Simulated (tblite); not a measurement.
Record of a relaxation.

Compound: C₂H₁₄N₂OSi₃.
Atom-mapped SMILES: `[CH3:1][NH:2][Si@H:3]([CH2:4][SiH2:5][OH:6])[SiH2:7][NH2:8]` (hydrogens: H9, H10, H11 on C1; H12 on N2; H13 on Si3; H14, H15 on C4; H16, H17 on Si5; H18 on O6; H19, H20 on Si7; H21, H22 on N8)

Computed with GFN2-xTB (tblite), gas phase: L-BFGS steps from a force-field or distance-geometry start until the largest atomic force falls under 0.01 eV/Å. 6 of its 108 geometries are shown.

Step 0: E = -723.0402 eV, largest atomic force 1.936 eV/Å
```
atom  x, y, z in Å  |  force x, y, z in eV/Å
C1     -1.343    2.517   -1.467   -0.448   0.246  -0.059
N2     -1.281    2.008   -0.118   -0.423  -0.034   0.491
Si3    -0.384    0.616    0.388   -1.371  -0.916  -0.067
C4      1.397    0.850   -0.014    0.616   0.819  -0.217
Si5     2.375   -0.468    0.863    1.067  -1.457   0.199
O6      2.374   -1.929    0.067   -0.403   0.917   0.623
Si7    -1.232   -1.376   -0.603   -0.305   1.911   0.050
N8     -0.362   -2.759   -0.075   -0.346  -1.466   0.276
H9     -0.351    2.719   -1.875   -0.064  -0.204   0.223
H10    -1.879    1.825   -2.128    0.127   0.004  -0.153
H11    -1.905    3.465   -1.470    0.204  -0.178   0.012
H12    -2.218    1.970    0.292    0.372   0.274  -0.281
H13    -0.632    0.540    1.857    0.041   0.235  -0.224
H14     1.583    0.815   -1.088    0.004   0.050   0.064
H15     1.725    1.835    0.346   -0.025  -0.245  -0.207
H16     1.899   -0.690    2.253    0.021   0.080  -0.311
H17     3.785   -0.014    0.951   -0.271  -0.295  -0.132
H18     1.520   -2.405    0.023    0.341   0.261  -0.064
H19    -2.642   -1.610   -0.211   -0.082   0.097  -0.297
H20    -1.089   -1.328   -2.065   -0.155  -0.196  -0.027
H21    -0.720   -3.024    0.847    0.572  -0.010  -0.255
H22    -0.634   -3.538   -0.686    0.529   0.108   0.354
```

Step 21: E = -723.4606 eV, largest atomic force 0.097 eV/Å
```
atom  x, y, z in Å  |  force x, y, z in eV/Å
C1     -1.356    2.494   -1.451   -0.002   0.003   0.043
N2     -1.346    1.998   -0.095   -0.014  -0.024   0.044
Si3    -0.479    0.577    0.388    0.053  -0.014   0.015
C4      1.371    0.818    0.036    0.005   0.047   0.016
Si5     2.441   -0.499    0.901   -0.019   0.025  -0.080
O6      2.316   -1.918    0.135   -0.029  -0.009   0.054
Si7    -1.303   -1.335   -0.625   -0.037  -0.073  -0.052
N8     -0.378   -2.722   -0.096    0.007  -0.022   0.010
H9     -0.326    2.600   -1.786   -0.025  -0.027  -0.014
H10    -1.883    1.829   -2.150    0.010   0.029   0.026
H11    -1.833    3.474   -1.479    0.025   0.001  -0.041
H12    -2.252    2.092    0.338   -0.028   0.071  -0.059
H13    -0.699    0.641    1.849   -0.028  -0.046  -0.014
H14     1.566    0.790   -1.039   -0.010  -0.011   0.080
H15     1.659    1.813    0.373    0.047  -0.032  -0.006
H16     1.998   -0.591    2.301    0.014  -0.031  -0.022
H17     3.872   -0.223    0.834    0.016   0.028  -0.042
H18     1.443   -2.291   -0.071   -0.023   0.024   0.030
H19    -2.759   -1.522   -0.419    0.005  -0.032   0.006
H20    -1.144   -1.471   -2.082    0.008   0.067  -0.034
H21    -0.444   -2.978    0.878    0.016   0.018  -0.033
H22    -0.476   -3.557   -0.654    0.009   0.008   0.073
```

Step 43: E = -723.4876 eV, largest atomic force 0.062 eV/Å
```
atom  x, y, z in Å  |  force x, y, z in eV/Å
C1     -1.328    2.476   -1.445    0.008   0.002   0.031
N2     -1.354    1.998   -0.083    0.008  -0.015  -0.007
Si3    -0.521    0.552    0.395   -0.040   0.001   0.016
C4      1.334    0.817    0.081   -0.039   0.001  -0.009
Si5     2.459   -0.494    0.877    0.007   0.003   0.027
O6      2.275   -1.933    0.170    0.028  -0.024  -0.005
Si7    -1.319   -1.345   -0.677    0.034   0.047   0.021
N8     -0.366   -2.689   -0.091    0.000  -0.007  -0.015
H9     -0.295    2.475   -1.789   -0.036  -0.012  -0.023
H10    -1.924    1.855   -2.129    0.020   0.046   0.028
H11    -1.704    3.500   -1.487    0.008  -0.013  -0.024
H12    -2.254    2.158    0.344    0.008  -0.008  -0.025
H13    -0.803    0.557    1.846    0.012  -0.008   0.007
H14     1.529    0.815   -0.991   -0.014   0.008  -0.042
H15     1.614    1.807    0.436    0.025   0.013   0.037
H16     2.141   -0.572    2.310    0.005   0.005   0.000
H17     3.872   -0.198    0.662    0.021   0.013  -0.009
H18     1.386   -2.285   -0.021   -0.012   0.025  -0.007
H19    -2.765   -1.610   -0.504   -0.028   0.004  -0.006
H20    -1.119   -1.422   -2.133    0.020  -0.033   0.011
H21    -0.407   -2.880    0.899   -0.036   0.005   0.014
H22    -0.461   -3.562   -0.585    0.002  -0.053  -0.020
```

Step 64: E = -723.4959 eV, largest atomic force 0.034 eV/Å
```
atom  x, y, z in Å  |  force x, y, z in eV/Å
C1     -1.312    2.473   -1.438   -0.016  -0.008   0.000
N2     -1.365    1.981   -0.083    0.015   0.015   0.013
Si3    -0.542    0.537    0.409   -0.008  -0.020  -0.009
C4      1.311    0.830    0.108   -0.003   0.022  -0.010
Si5     2.477   -0.476    0.848   -0.001   0.004  -0.007
O6      2.260   -1.924    0.168   -0.004  -0.004  -0.001
Si7    -1.299   -1.359   -0.690   -0.010  -0.017  -0.016
N8     -0.396   -2.718   -0.057   -0.004   0.004  -0.002
H9     -0.297    2.361   -1.813   -0.006   0.014   0.011
H10    -1.986    1.929   -2.113   -0.018  -0.002  -0.018
H11    -1.578    3.531   -1.467    0.012   0.003   0.003
H12    -2.263    2.164    0.336    0.000  -0.010  -0.006
H13    -0.840    0.522    1.856    0.006   0.012   0.011
H14     1.499    0.875   -0.966   -0.005   0.000  -0.011
H15     1.579    1.810    0.500    0.009   0.011   0.011
H16     2.253   -0.537    2.298   -0.012  -0.006   0.018
H17     3.869   -0.157    0.545    0.030  -0.015  -0.007
H18     1.364   -2.269    0.004   -0.004  -0.007   0.009
H19    -2.761   -1.588   -0.597    0.015  -0.007  -0.004
H20    -1.020   -1.466   -2.132    0.009   0.002   0.014
H21    -0.492   -2.909    0.929   -0.004   0.006  -0.008
H22    -0.471   -3.591   -0.557   -0.001   0.004   0.009
```

Step 86: E = -723.4978 eV, largest atomic force 0.015 eV/Å
```
atom  x, y, z in Å  |  force x, y, z in eV/Å
C1     -1.326    2.481   -1.434    0.002  -0.004   0.003
N2     -1.374    1.972   -0.085    0.005   0.010   0.009
Si3    -0.534    0.536    0.403   -0.007   0.001  -0.003
C4      1.319    0.842    0.102   -0.006  -0.002   0.005
Si5     2.479   -0.476    0.834    0.000   0.002   0.001
O6      2.243   -1.927    0.167    0.004  -0.001   0.005
Si7    -1.280   -1.364   -0.700    0.000   0.000   0.001
N8     -0.404   -2.726   -0.035   -0.003   0.000   0.000
H9     -0.318    2.353   -1.821    0.002   0.003  -0.006
H10    -2.021    1.964   -2.108   -0.001   0.008  -0.008
H11    -1.565    3.547   -1.444   -0.008  -0.008   0.002
H12    -2.276    2.142    0.333    0.003  -0.006   0.013
H13    -0.821    0.526    1.853   -0.001  -0.002  -0.012
H14     1.507    0.906   -0.971   -0.001  -0.004   0.005
H15     1.586    1.814    0.514    0.003   0.004  -0.009
H16     2.256   -0.522    2.287    0.003  -0.008  -0.003
H17     3.877   -0.189    0.522   -0.006  -0.001  -0.002
H18     1.344   -2.279    0.029    0.003   0.005   0.003
H19    -2.743   -1.594   -0.646   -0.001   0.005  -0.001
H20    -0.960   -1.475   -2.132    0.008  -0.006  -0.007
H21    -0.526   -2.910    0.949    0.000   0.007   0.004
H22    -0.473   -3.601   -0.531   -0.001  -0.002   0.000
```

Step 107: E = -723.4994 eV, largest atomic force 0.010 eV/Å
```
atom  x, y, z in Å  |  force x, y, z in eV/Å
C1     -1.355    2.503   -1.420    0.004  -0.005   0.001
N2     -1.372    1.974   -0.078   -0.002  -0.005   0.002
Si3    -0.527    0.531    0.379    0.000  -0.004  -0.001
C4      1.327    0.835    0.090   -0.001  -0.001  -0.005
Si5     2.484   -0.484    0.829   -0.001   0.005   0.003
O6      2.238   -1.942    0.181    0.000   0.004   0.007
Si7    -1.252   -1.369   -0.739    0.000   0.001  -0.001
N8     -0.420   -2.721   -0.004   -0.006   0.001   0.002
H9     -0.354    2.388   -1.829    0.004   0.006   0.003
H10    -2.059    1.992   -2.089    0.000  -0.001   0.005
H11    -1.602    3.567   -1.408    0.005  -0.008  -0.002
H12    -2.264    2.136    0.362   -0.001   0.002   0.003
H13    -0.818    0.497    1.828    0.002  -0.002   0.000
H14     1.520    0.893   -0.983    0.001   0.001  -0.006
H15     1.595    1.809    0.497   -0.002  -0.002  -0.002
H16     2.275   -0.516    2.283   -0.003   0.002  -0.002
H17     3.880   -0.204    0.501   -0.002  -0.003  -0.002
H18     1.337   -2.295    0.061    0.002   0.006  -0.006
H19    -2.720   -1.576   -0.744    0.002  -0.003  -0.001
H20    -0.869   -1.521   -2.152    0.004   0.005   0.001
H21    -0.565   -2.863    0.984    0.000   0.000   0.004
H22    -0.492   -3.615   -0.466   -0.004   0.002  -0.003
```

Problem. Summarise the path.

Solution. The energy falls by 0.4592 eV from step 0 to step 107; nine tenths of that is first reached at step 19. It falls at every step. The largest force goes from 1.936 to 0.010 eV/Å. Among the bonds Si3–C4 changes most (a near tie, within 0.001 Å, with another), from 1.841 to 1.901 Å; the atoms move by 0.264 Å rms after alignment.

Problem. Follow the three bonds and two angles with the largest change from start to end.

Solution. 
| step | E above end (eV) | largest force (eV/Å) | Si3–C4 (Å) | Si3–Si7 (Å) | Si5–O6 (Å) | Si7–N8–H22 (°) | Si7–N8–H21 (°) |
| --- | --- | --- | --- | --- | --- | --- | --- |
| 0 | 0.4592 | 1.936 | 1.841 | 2.381 | 1.663 | 107.1 | 108.0 |
| 5 | 0.1735 | 0.506 | 1.890 | 2.280 | 1.617 | 114.9 | 113.5 |
| 9 | 0.0910 | 0.299 | 1.896 | 2.332 | 1.621 | 117.5 | 117.4 |
| 14 | 0.0643 | 0.153 | 1.906 | 2.319 | 1.619 | 115.7 | 116.3 |
| 19 | 0.0433 | 0.136 | 1.895 | 2.320 | 1.617 | 116.2 | 117.4 |
| 23 | 0.0338 | 0.144 | 1.901 | 2.317 | 1.617 | 115.8 | 117.5 |
| 28 | 0.0235 | 0.086 | 1.899 | 2.324 | 1.616 | 117.1 | 117.4 |
| 33 | 0.0184 | 0.053 | 1.901 | 2.323 | 1.614 | 117.5 | 116.3 |
| 37 | 0.0161 | 0.065 | 1.900 | 2.320 | 1.615 | 117.5 | 116.4 |
| 42 | 0.0126 | 0.049 | 1.901 | 2.319 | 1.615 | 116.6 | 116.8 |
| 47 | 0.0089 | 0.055 | 1.902 | 2.319 | 1.616 | 117.0 | 116.1 |
| 51 | 0.0071 | 0.038 | 1.902 | 2.321 | 1.616 | 117.3 | 116.0 |
| 56 | 0.0057 | 0.037 | 1.901 | 2.321 | 1.615 | 116.8 | 116.3 |
| 60 | 0.0045 | 0.033 | 1.900 | 2.319 | 1.616 | 116.9 | 117.0 |
| 65 | 0.0033 | 0.026 | 1.900 | 2.319 | 1.615 | 117.0 | 116.8 |
| 70 | 0.0027 | 0.028 | 1.901 | 2.320 | 1.615 | 117.2 | 116.9 |
| 74 | 0.0023 | 0.020 | 1.900 | 2.320 | 1.615 | 117.0 | 116.9 |
| 79 | 0.0020 | 0.017 | 1.901 | 2.321 | 1.615 | 117.0 | 117.0 |
| 84 | 0.0017 | 0.019 | 1.901 | 2.320 | 1.615 | 116.9 | 116.9 |
| 88 | 0.0015 | 0.025 | 1.902 | 2.321 | 1.614 | 117.1 | 116.9 |
| 93 | 0.0011 | 0.023 | 1.901 | 2.320 | 1.615 | 117.2 | 116.8 |
| 98 | 0.0006 | 0.030 | 1.901 | 2.320 | 1.614 | 117.4 | 117.0 |
| 102 | 0.0002 | 0.013 | 1.901 | 2.319 | 1.615 | 117.2 | 117.0 |
| 107 | 0.0000 | 0.010 | 1.901 | 2.321 | 1.615 | 117.3 | 116.9 |

The cost below is that of the whole relaxation. The run took 1.1 s wall on Arm Neoverse V2, one thread, shared host with 192 logical CPUs at a one-minute load of 433.
